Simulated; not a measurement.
Se3+, 31 electrons, occupied as [Ar] 3d9 4s2 4p1 5p1 (not the ground configuration). Method: Dirac Kohn-Sham, PBE, spin-unpolarised, spherical densities, finite nucleus; open shells fill j = l - 1/2 first; Fermi nuclear charge, rms radius 4.14 fm; computed with a radial shooting solver on a logarithmic mesh with Libxc functionals.

Spin-orbit splittings of the eigenvalues, e(l+1/2) - e(l-1/2), with zeta = 2 splitting/(2l+1) and mean radii in bohr:

shell	occ.	splitting (eV)	zeta (eV)	<r> j=l-1/2	<r> j=l+1/2
2p	6	41.76	27.84	0.1685	0.1723
3p	6	6.032	4.021	0.5748	0.5848
3d	9	0.9542	0.3817	0.6018	0.6055
4p	1	0.7315	0.4877	1.727	1.751
5p	1	0.1742	0.1162	3.899	3.933

The calculation behind this took 0.1 s (wall time) on one thread (processor not recorded).
